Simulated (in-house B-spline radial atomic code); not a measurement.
A calculation on Au7+: its settings, and results tabulated from the run. Level of theory: scalar-relativistic (X2C) Hartree-Fock, spin-polarised, averaged over the determinants with the given up and down occupations, Fermi nucleus of rms radius 5.4371 fm; calculated with an all-electron radial atomic-structure program (B-spline basis).

Command:
```bash
python run_scf.py task.json out
```
Settings (nuclear radius in fm, mass in u):
```
Z                79
configuration    [Xe] 4f14 5d4
hamiltonian      x2c
method           hf
spin_polarised   True
nucleus          fermi
rms_radius       5.4371
atomic_mass      196.96657
speed_of_light   137.035999084
```

Output (hartree, bohr):
```
 radial grid: 66 intervals, B-splines of order 8, outer radius 18.8312 bohr

 iter        energy (Eh)    residual
    1      -18991.025886    7.15e-01
    2      -18995.721651    2.40e-01
    3      -18996.767161    5.65e-02
    4      -18996.793025    2.13e-02
    5      -18996.795968    3.24e-03
    6      -18996.796078    1.68e-03
    7      -18996.796114    1.44e-04
    8      -18996.796114    1.21e-05
    9      -18996.796114    2.26e-06
   10      -18996.796114    1.94e-07

 total energy                    -18996.79611
 kinetic                           21834.9208
 electron-nucleus                 -47596.5537
 electron-electron                  6764.8368

 orbital      occ     eigenvalue          <r>       <r^2>       <1/r>       r_max
 1s up      1.000     -2986.8040    0.0160185 0.000362318     106.366    0.009435
 1s down    1.000     -2986.8051    0.0160185 0.000362317     106.366    0.009435
 2s up      1.000      -535.8725    0.0702149  0.00590207     25.0008     0.05994
 2s down    1.000      -535.8417    0.0702136  0.00590187     25.0015     0.05994
 2p up      3.000      -465.6935    0.0636242  0.00496732     20.2948     0.04916
 2p down    3.000      -465.6611     0.063622    0.004967     20.2955     0.04916
 3s up      1.000      -132.0771     0.182918   0.0384213      8.9825      0.1695
 3s down    1.000      -132.0676     0.182902   0.0384138     8.98308      0.1695
 3p up      3.000      -111.2950     0.183994   0.0393878     7.74285      0.1685
 3p down    3.000      -111.2834     0.183973   0.0393775     7.74345      0.1685
 3d up      5.000       -88.0856     0.167678   0.0329416     7.15238      0.1376
 3d down    5.000       -88.0571     0.167708   0.0329526     7.15106      0.1376
 4s up      1.000       -33.1730      0.40683    0.186854     3.72216      0.3831
 4s down    1.000       -33.1351     0.406959    0.186949      3.7197      0.3832
 4p up      3.000       -26.2091     0.431497    0.211717     3.26533      0.4019
 4p down    3.000       -26.1702     0.431613    0.211766     3.26287      0.4021
 4d up      5.000       -17.4936     0.457596    0.242005     2.89607      0.4107
 4d down    5.000       -17.4349     0.457657     0.24186     2.89364      0.4112
 5s up      1.000        -8.6815     0.924138    0.953481     1.48237      0.8524
 5s down    1.000        -8.4132     0.914486    0.934089     1.50486       0.846
 5p up      3.000        -6.6686      1.03286     1.19429     1.27867      0.9429
 5p down    3.000        -6.2970      1.02483     1.17729     1.29398      0.9356
 4f up      7.000        -7.8222     0.493939    0.293612     2.47145       0.377
 4f down    7.000        -7.7849     0.490422    0.288316     2.48197      0.3768
 5d up      4.000        -4.1624      1.26127     1.79556     1.02189       1.121
```


One-electron X2C: radii and densities carry no picture-change correction, so inner-shell <1/r> comes out high (for 1s by about 2 % at Z = 33, 5 % at 54, 10 % at 75, 30 % at 118) and <r> low.

Run time: a run of the calculation behind this took 0.27 s of wall time on one thread (processor not recorded).
